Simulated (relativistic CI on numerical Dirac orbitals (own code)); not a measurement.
A reference radial Dirac CI calculation of Ac⁶⁵⁺ gave the lowest total energy -21477.91008 Ha in 10 SCF steps, from this input:

```
atom Ac  Z=89  charge=65  electrons=24
nucleus A=227  rms_radius_fm=5.6697
hamiltonian dirac-coulomb  breit=on  qed=on  c_scale=1
orbitals kli  potential=per-configuration
slater_scale 1
correlation none
mixing on
grid step=0.0125 r_max=2.1
scf mixing=0.4 start=green max_iterations=150 tolerance=2e-08 node_fill=0.05
configurations
  [Ar] 3d6
end
```

One setting was then changed (and the iteration limit cut to 56), and the output read:

```
SCF 1: [Ar] 3d6
 iter      energy (Ha)   residual   last orbital (Ha)
      1s not found; potential halved back
error: SCF of 1s2 2s2 2p6 3s2 3p6 3d6 stopped: an orbital could not be found
end: not converged
```

Question: Which setting was changed?
A. Slater scale
B. SCF tolerance
C. speed of light
D. charge

Answer: C. The speed of light × 0.05. This setting is bad on purpose; its numbers may not be properties of the ion.
